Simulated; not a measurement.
`CC(C)B(N)C(C)C` + BH₃ → `BC(C)C` + `CC(C)BN`  (formal exchange of groups at a C–B bond)

Program: an electronic-structure code. Geometries: PBE0-D4/def2-TZVP. ΔE: electronic, gas phase. CCSD(T)/CBS adds triple-zeta CCSD(T) − MP2 to the extrapolated MP2 energy (def2 sets, frozen cores). This one scheme is used for every species. Functionals use def2-TZVPP. Each species was taken in one conformer, which may not be the lowest.

`CC(C)B(N)C(C)C`:

```xyz
24

C     2.470    0.238   -0.038
C     1.054    0.133    0.523
C     0.895    1.068    1.727
B    -0.087    0.437   -0.543
N     0.101    1.456   -1.480
C    -1.433   -0.404   -0.593
C    -1.129   -1.780   -1.193
C    -2.105   -0.563    0.768
H     2.698    1.257   -0.369
H     3.217   -0.018    0.720
H     2.621   -0.426   -0.893
H     0.916   -0.893    0.887
H     1.640    0.846    2.499
H     1.031    2.113    1.430
H    -0.093    0.985    2.187
H    -0.601    1.715   -2.152
H     0.947    1.994   -1.556
H    -2.144    0.099   -1.263
H    -0.698   -1.702   -2.195
H    -0.418   -2.332   -0.571
H    -2.037   -2.387   -1.266
H    -1.441   -1.060    1.482
H    -2.391    0.400    1.199
H    -3.011   -1.173    0.691
```

BH₃:

Z-matrix (Å, degrees):
```
B
H 1 1.193
H 1 1.193 2 120.0
H 1 1.193 2 120.0 3 180.0
```

`BC(C)C`:

Cartesian coordinates in Å:
```
B -0.244 -0.982 -1.280
C -0.120 -0.242 0.072
C 1.287 -0.042 0.623
C -1.000 0.987 0.270
H -1.249 -0.898 -1.929
H 0.615 -1.736 -1.642
H -0.586 -1.077 0.654
H 1.800 0.756 0.079
H 1.891 -0.947 0.525
H 1.270 0.246 1.678
H -1.044 1.287 1.321
H -2.020 0.813 -0.078
H -0.601 1.837 -0.292
```

`CC(C)BN`:

```xyz
15

C    -0.946   -0.915    0.996
C    -0.252    0.223    0.246
C     0.797    0.885    1.140
B     0.418   -0.319   -1.073
N     0.054    0.139   -2.334
H    -0.230   -1.699    1.261
H    -1.401   -0.556    1.925
H    -1.735   -1.378    0.397
H    -1.011    0.978   -0.005
H     1.280    1.733    0.646
H     0.351    1.251    2.070
H     1.583    0.172    1.411
H     1.277   -1.160   -1.014
H     0.472   -0.195   -3.186
H    -0.655    0.839   -2.480
```

```
         species  RPA@PBE/def2-TZVPP energy (Eh)
`CC(C)B(N)C(C)C`                      -318.07910
             BH₃                       -26.63555
        `BC(C)C`                      -144.63973
       `CC(C)BN`                      -200.07648
```

Work out ΔE.

ΔE = (-144.63973) + (-200.07648) − (-318.07910) − (-26.63555) = -0.00156 Eh = -1.0 kcal/mol. CCSD(T)/CBS gives -2.1 kcal/mol.

Largest T1 diagnostic among the species: 0.010.

Leaving LDA and LC-ωPBE aside and taking each functional with its dispersion term where it has one, the values, not all of them listed here, spread over 2.0 kcal/mol, from B2PLYP to BHLYP-D4. LDA lies +1.5 kcal/mol from PBE without D4. From PBE to PBE0 (25 % exact exchange), in def2-TZVPP and without D4, ΔE moves by +0.9 kcal/mol.

Wall times of runs on species here (4 to 24 atoms): PBE0-D4/def2-TZVPP single point (4 runs), 0.45 to 6 s each on 2 to 4 threads, plus one NVIDIA H100 GPU for one of the runs; BHLYP-D4/def2-TZVPP single point (4 runs), 0.4 to 5.5 s each on 2 to 4 threads, plus one NVIDIA H100 GPU for one of the runs; LC-wPBE/def2-TZVPP single point, 3.9 s on one NVIDIA H100 GPU, with 4 threads; PBE0-D4/def2-TZVP relaxation (4 runs), 2 to 41 s each on 2 to 4 threads, plus one NVIDIA H100 GPU for one of the runs; CCSD(T)/def2-TZVPP single point (4 runs), 0.85 s to 14 min each on 2 to 4 threads, plus one NVIDIA H100 GPU for one of the runs; PBE0-D4/def2-TZVP vibrational analysis (3 runs), 3.5 s to 5.3 min each on 2 to 4 threads. They ran on AMD EPYC 7R13 or Arm Neoverse V1 (where recorded). Some hosts and some GPUs were shared with other jobs. The program was a development build.
